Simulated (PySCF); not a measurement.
Ranking problems on computed properties.

All species are isolated and taken at one optimised geometry (atoms past krypton carry core potentials, spin–orbit coupling is left out); the electronic structure was computed with PySCF and density fitting.

The conformers computed, where there is a choice (atom-mapped SMILES and torsion angles):
- `[CH2:1]=[CH:2][O:3][SiH2:4][Cl:5]`: C1–C2–O3–Si4 19°, C2–O3–Si4–Cl5 -72°
- `[OH:1][B:2]([OH:3])[GeH2:4][Cl:5]`: O1–B2–Ge4–Cl5 65°, H–O1–B2–O3 1°, H–O3–B2–O1 -1°
- `[CH3:1][SiH2:2][SiH:3]([SiH3:4])[SiH3:5]`: C1–Si2–Si3–Si4 -59°
- `[CH3:1][C:2]([CH3:3])([CH3:4])[CH2:5][F:6]`: C1–C2–C5–F6 180°
- `[NH2:1][B:2]([NH2:3])[CH:4]1[CH2:5][CH2:6]1`: N1–B2–C4–C5 101°, H–N1–B2–N3 -174°, H–N1–B2–N3 0°, H–N3–B2–N1 -174°, H–N3–B2–N1 1°
- `[CH:1]#[C:2][GeH2:3][SH:4]`: H–S4–Ge3–C2 -57°

(1) Rank by vertical ionisation energy, highest first (ΔSCF PBE0/def2-SVPD at PBE0-D3(BJ)/def2-SVP geometries).
A. `C(C)(CF)(C)C`
B. `O[B](O)[GeH2][Cl]`
C. `C=CO[SiH2]Cl`
D. `C[SiH2][SiH]([SiH3])[SiH3]`

(2) By how much do the two ends of that ranking differ?

(3) Rank by electronic spatial extent ⟨r²⟩ about the centre of nuclear charge, lowest first (PBE0/def2-SVPD at PBE0-D3(BJ)/def2-SVP geometries).
A. `[H][Ga]([H])([H])<-[N](C)(C)C`
B. `C[SiH2][SiH]([SiH3])[SiH3]`
C. `C(C)(C)(C)CF`
D. `C[Si]([SiH3])([SiH3])[SiH3]`
E. `Cl[SiH2]OC=C`
F. `[GeH2]([Cl])[B](O)O`

(4) By how much do the two ends of that ranking differ?

(5) Rank by smallest rotational constant, lowest first (PBE0-D3(BJ)/def2-SVP).
A. `[O+]#[C-]->[Ag][Cl]`
B. `[H][Ga]([H])([H])<-[N](C)(C)C`
C. `NB(N)C1CC1`
D. `C#[C][GeH2][SH]`
E. `C=CO[SiH2]Cl`

(6) By how much do the two ends of that ranking differ?

(7) Rank by HOMO–LUMO gap, highest first (PBE0/def2-SVPD at PBE0-D3(BJ)/def2-SVP geometries).
A. `C=CO[SiH2]Cl`
B. `CC(C)(C)CF`
C. `CC(C)(C)[C]#[W]([Cl])([Cl])[Cl]`
D. `[GeH2]([B](O)O)[Cl]`
E. `[H][Ga]([H])([H])<-[N](C)(C)C`
F. `C[Si]([SiH3])([SiH3])[SiH3]`

(8) Give the two extremes of that set in kcal/mol.

(9) Rank by HOMO energy, highest first (PBE0/def2-SVPD at PBE0-D3(BJ)/def2-SVP geometries).
A. `C=CO[SiH2]Cl`
B. `C[SiH2][SiH]([SiH3])[SiH3]`
C. `CC(C)(C)CF`
D. `[H][Ga]([H])([H])<-[N](C)(C)C`
E. `O[B](O)[GeH2][Cl]`

(10) By how much do the two ends of that ranking differ?

(11) Rank by static isotropic polarisability, lowest first (PBE0/def2-SVPD at PBE0-D3(BJ)/def2-SVP geometries).
A. `C[SiH2][SiH]([SiH3])[SiH3]`
B. `[H][Ga]([H])([H])<-[N](C)(C)C`
C. `CC(C)(C)CF`
D. `[Cl][GeH2][B](O)O`
E. `CC(C)(C)[C]#[W]([Cl])([Cl])[Cl]`
F. `C=CO[SiH2]Cl`

(12) Give the two extremes of that set as polarisability volumes in Å³.

## Answers

(1) A (10.97 eV), B (10.14 eV), C (9.48 eV), D (9.37 eV).

(2) By 1.60 eV, between `CC(C)(C)CF` and `C[SiH2][SiH]([SiH3])[SiH3]`.

(3) C (632 bohr²), E (739 bohr²), A (793 bohr²), F (922 bohr²), D (1414 bohr²), B (1576 bohr²).

(4) By 944 bohr², between `C[SiH2][SiH]([SiH3])[SiH3]` and `CC(C)(C)CF`.

(5) A (1.314 GHz), E (1.617 GHz), D (1.700 GHz), B (1.876 GHz), C (1.995 GHz).

(6) By 0.681 GHz, between `NB(N)C1CC1` and `[O+]#[C-]->[Ag][Cl]`.

(7) B (9.55 eV), E (7.57 eV), F (7.39 eV), A (7.25 eV), D (7.12 eV), C (4.58 eV).

(8) `CC(C)(C)[C]#[W]([Cl])([Cl])[Cl]`: 106 kcal/mol; `CC(C)(C)CF`: 220 kcal/mol.

(9) A (-7.30 eV), D (-7.43 eV), B (-7.75 eV), E (-8.06 eV), C (-8.95 eV).

(10) By 1.65 eV, between `C=CO[SiH2]Cl` and `CC(C)(C)CF`.

(11) C (64.0 au), F (66.9 au), D (68.8 au), B (81.5 au), A (137.2 au), E (145.4 au).

(12) `CC(C)(C)CF`: 9.48 Å³; `CC(C)(C)[C]#[W]([Cl])([Cl])[Cl]`: 21.55 Å³.

Wall time of the runs: PBE0-D3(BJ)/def2-SVP geometry optimisation (5 runs, 4 to 17 atoms), 9.9 s to 4.1 min each; TDDFT PBE0/def2-SVPD (7 runs, 9 to 18 atoms), 28 s to 10 min each. They ran on one thread of various Arm Neoverse and Intel Xeon processors (where recorded). Each time covers all that its run computed. Some hosts were shared, so the times are rough.
